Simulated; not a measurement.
Task: Predict a relaxed structure of Au(CO)(SMe) (C2H3AuOS), charge 0, singlet, at PBE-D4/def2-SVP.

Result: 
```xyz
8

Au   -0.9987    1.0563   -0.2878
C    -1.3875    2.3143   -1.6976
O    -1.5848    3.0492   -2.5619
S    -0.5801   -0.4182    1.4112
C     0.9096   -1.3457    0.8507
H     0.7199   -1.9021   -0.0865
H     1.1381   -2.0734    1.6533
H     1.7836   -0.6803    0.7185
```
Point group Cs (tolerance 0.1 Å). The metal has 2 neighbours: C 1.93 Å, S 2.29 Å. This is one stationary point.

In the def2 sets Au takes a core potential; there is no spin–orbit coupling.

The PBE-D4/def2-SVP relaxation behind this (8 atoms in its input) took 26 s (wall time) on 2 threads of AMD EPYC 7R43. The host was shared, so the time is rough. The program was a development build.
